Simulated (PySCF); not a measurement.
A PySCF script (with the pyscf-properties extension) for the NMR shieldings of `[SiH3]C[SiH2]O[SiH3]`, CH₁₀OSi₃, on a GFN2-xTB geometry:

```python
import basis_set_exchange as bse
import numpy as np
from pyscf import gto, dft
from pyscf.prop import nmr

atoms = """
Si   -2.891672   -0.226334   -0.186751
C    -1.135338    0.474977   -0.076137
Si    0.231294   -0.761882   -0.512178
O     1.668074   -0.034631   -0.323231
Si    3.164148    0.547094   -0.149278
H    -3.858388    0.827994    0.139965
H    -3.057705   -1.329509    0.761776
H    -3.160167   -0.711595   -1.542122
H    -0.970325    0.854294    0.933391
H    -1.058641    1.340250   -0.736138
H     0.164918   -1.167285   -1.916840
H     0.234517   -1.914327    0.390091
H     3.908767   -0.411315    0.665880
H     3.732821    0.677185   -1.489470
H     3.023283    1.843073    0.513476
"""
names = dict.fromkeys(["Si", "C", "O", "H"], "pcSseg-1")
basis = {el: gto.basis.parse(bse.get_basis(n, elements=[el], fmt="nwchem")) for el, n in names.items()}
mol = gto.M(atom=atoms, basis=basis, charge=0, verbose=0)
mf = dft.RKS(mol, xc="PBE0")
mf.grids.level = 2
mf.grids.alignment = dft.numint.BLKSIZE   # the property module wants whole blocks of grid points
mf.conv_tol = 1e-9
mf.kernel()

calc = nmr.RKS(mf)   # GIAO
C = mf.mo_coeff
Co = C[:, mf.mo_occ > 0]
resp = mf.gen_response(singlet=True, hermi=2)
def vind(x):   # induced exchange potential for any number of trial vectors
    d = np.einsum("pi,xij,qj->xpq", C, 2 * x.reshape(-1, C.shape[1], Co.shape[1]), Co, optimize=True)
    return np.einsum("xpq,pi,qj->xij", resp(d - d.transpose(0, 2, 1)), C, Co, optimize=True).ravel()
mo1, _ = nmr.rhf.solve_mo1(calc, with_cphf=vind)
sigma = calc.kernel(mo1)
for i, s in enumerate(sigma):   # ppm
    print("%2d %-2s %9.2f" % (i, mol.atom_pure_symbol(i), np.trace(s) / 3))
```

Question: Give the expected output.

Answer: 
```
 0 Si    431.45
 1 C     191.09
 2 Si    372.41
 3 O     321.60
 4 Si    394.99
 5 H      27.68
 6 H      27.92
 7 H      27.93
 8 H      31.42
 9 H      31.42
10 H      26.56
11 H      26.56
12 H      26.54
13 H      26.55
14 H      26.55
```

These numbers come from an equivalent density-fitted implementation of the same equations, which agrees with the script to about 0.01 ppm for H and up to a few tenths of a ppm for heavy atoms, so last digits may differ.

Size and cost of the density-fitted run: 156 basis functions, 26 s wall time on 1 thread of an Arm Neoverse N1, shared host.
